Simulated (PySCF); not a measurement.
Magnetic shielding above rings: a mixed set.

NICS = −σ at a ghost point: NICS(0) at the centroid of the ring atoms, NICS(1) 1 Å to either side along the normal of their mean plane, zz for the tensor component along that normal. Level: GIAO PBE0/pcSseg-1 (PySCF, non-relativistic, gas phase) on the GFN2-xTB geometries, one conformer each. Atom numbers follow the mapped SMILES.

Question: Order these rings by mean NICS(1)zz, lowest (most negative) first (ppm).
A. ring C2–C3–C4–C5–C11–C12 in `[CH3:1][c:2]1[cH:3][cH:4][c:5](-[n:6]2[cH:7][cH:8][n:9][n:10]2)[cH:11][cH:12]1`
B. ring C2–C3–P4–C5–C7 in `[CH3:1][C:2]1=[CH:3][PH2+:4][C:5]([CH3:6])=[CH:7]1` (charge +1)
C. ring C3–N4–C5–C6–N8–N9 in `[CH3:1][S:2][c:3]1[n:4][cH:5][c:6]([CH3:7])[n:8][n:9]1`
D. ring C4–C5–C6–C7–C8–C10 in `[O:1]=[C:2]=[N:3][c:4]1[cH:5][cH:6][cH:7][c:8]([F:9])[cH:10]1`
E. ring C4–C5–C6–C7–S8 in `[O:1]=[C:2]=[P:3][c:4]1[cH:5][cH:6][cH:7][s:8]1`
F. ring C4–S5–N6–C7–C8 in `[CH3:1]/[CH:2]=[N:3]/[c:4]1[s:5][n:6][cH:7][c:8]1[NH2:9]`

Answer: D (-26.2), A (-25.2), E (-23.8), C (-21.6), F (-20.4), B (1.3).

```
             SMILES                                                     ring  NICS(0)  NICS(1)  NICS(1)zz  HOMA  rms pucker (Å)  ring atoms with four or more neighbours
   O=C=Nc1cccc(F)c1         6-membered carbocycle; formal bonds all aromatic    -10.6    -10.9      -26.2  0.99            0.00                                        0
Cc1ccc(-n2ccnn2)cc1         6-membered carbocycle; formal bonds all aromatic     -8.2    -10.3      -25.2  0.99            0.00                                        0
       O=C=Pc1cccs1        5-membered ring with S; formal bonds all aromatic    -11.1    -10.2      -23.8  0.80            0.00                                        0
      CSc1ncc(C)nn1      6-membered ring with 3 N; formal bonds all aromatic     -2.2     -9.4      -21.6  0.97            0.00                                        0
     C/C=N/c1sncc1N  5-membered ring with N and S; formal bonds all aromatic    -10.3     -9.1      -20.4     –            0.00                                        0
 CC1=C[PH2+]C(C)=C1  5-membered ring with P; formal bonds 2 double, 3 single      0.2     -2.5        1.3     –            0.00                                        1
```

NICS(0) gives another order. The isotropic NICS(1) gives the same order. Over the 4 rings with a HOMA value its correlation coefficient with NICS(1)zz is -0.26. HOMA uses Krygowski's 1993 parameters; it is left out where a ring has a four-coordinate atom, a triple bond, no multiple bond or a kind of bond without parameters. NICS(1) and NICS(1)zz are means over the two faces.

Cost: 6 timed runs behind this (PBE0/pcSseg-1 NMR shielding; inputs of 11 to 21 atoms) took 20 s to 2 min of wall time each (median 56 s), on one thread of various AMD EPYC and Arm Neoverse processors (where recorded). Some machines were shared, so the times are rough.
